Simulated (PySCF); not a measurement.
In(H)(Me)2(OH2) (C2H9InO), SMILES O.[CH3][InH][CH3] (of its parts, which are bonded in the computed structure), neutral, multiplicity 1. Atoms are numbered in the order given.

```xyz
13

In    -0.2535     0.1499     0.2042
H     -1.3549    -0.5335     1.3974
C      1.7460     0.7772     0.8813
H      2.1037     0.1635     1.7235
H      1.7180     1.8247     1.2226
H      2.4775     0.7186     0.0588
C     -1.0007     0.7865    -1.7524
H     -1.5570     1.7328    -1.6576
H     -1.6828     0.0302    -2.1698
H     -0.1690     0.9444    -2.4556
O      0.5896    -2.0938    -0.3715
H      0.1645    -2.7323     0.2200
H      1.5311    -2.1253    -0.1452
```

Geometry: B3LYP-D3(BJ)/def2-SVP. The structure was generated by enumeration; whether it is a known compound was not checked. The def2 effective core potentials stand for the cores of In; spin–orbit coupling is left out.

Calculation: CAM-B3LYP/def2-TZVP (PySCF).

ESP charges are fitted to the potential on shells at 1.4 to 2.0 van der Waals radii. Atomic charges (e):

```tsv
atom	ESP fit	Löwdin	Mulliken
In1	0.89	0.28	0.74
H2	-0.34	-0.11	…
C3	-0.86	-0.57	…
H4	0.14	0.11	0.12
H5	0.18	0.12	0.13
H6	0.18	0.11	0.12
C7	-0.71	-0.55	…
H8	0.13	0.12	0.12
H9	0.14	0.12	0.12
H10	0.14	0.12	0.12
O11	-0.69	-0.14	-0.62
H12	0.39	0.19	…
H13	0.41	0.19	…
```

Fill in the missing entries. (An estimate is asked for; the answer gives what the named calculation found.)


- H2, Mulliken: -0.17
- C3, Mulliken: -0.72
- C7, Mulliken: -0.69
- H12, Mulliken: 0.36
- H13, Mulliken: 0.36
